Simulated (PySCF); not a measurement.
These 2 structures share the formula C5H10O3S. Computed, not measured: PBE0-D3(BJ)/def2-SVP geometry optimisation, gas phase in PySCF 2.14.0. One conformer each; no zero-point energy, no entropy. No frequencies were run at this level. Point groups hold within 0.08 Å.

**Question.** Rank from lowest to highest electronic energy at this level (kcal/mol).
A. `[CH3:1][CH2:2][O:3][S:4](=[O:5])(=[O:6])[CH:7]1[CH2:8][CH2:9]1` with C1–C2–O3–S4 -155°, C2–O3–S4–O5 25°, O3–S4–C7–C8 -76°
B. `[CH3:1][CH2:2][CH2:3][C@@H:4]1[CH2:5][O:6][S@:7](=[O:8])[O:9]1` with C1–C2–C3–C4 179°, C2–C3–C4–C5 49°, C3–C4–C5–O6 -90°, C4–C5–O6–S7 -29°, C5–O6–S7–O8 123°, O6–S7–O9–C4 11°

**Answer.** B (0.0), A (24.5).

As drawn, the higher has a three-membered ring, which the lower lacks.

```tsv
SMILES	E (Eh)	E rel (kcal/mol)	dipole (D)	point group	A, B, C (MHz)
CCC[C@@H]1CO[S@](=O)O1	-819.32616	0.0	3.64	C1	2166, 1076, 910.3
CCOS(=O)(=O)C1CC1	-819.28704	24.5	4.21	C1	2580, 945.2, 851.6
```

Of two timed runs behind this (PBE0-D3(BJ)/def2-SVP geometry optimisation; inputs of 19 atoms), the shorter took 3.3 min of wall time and the longer 6.1 min, on one thread (processor not recorded).
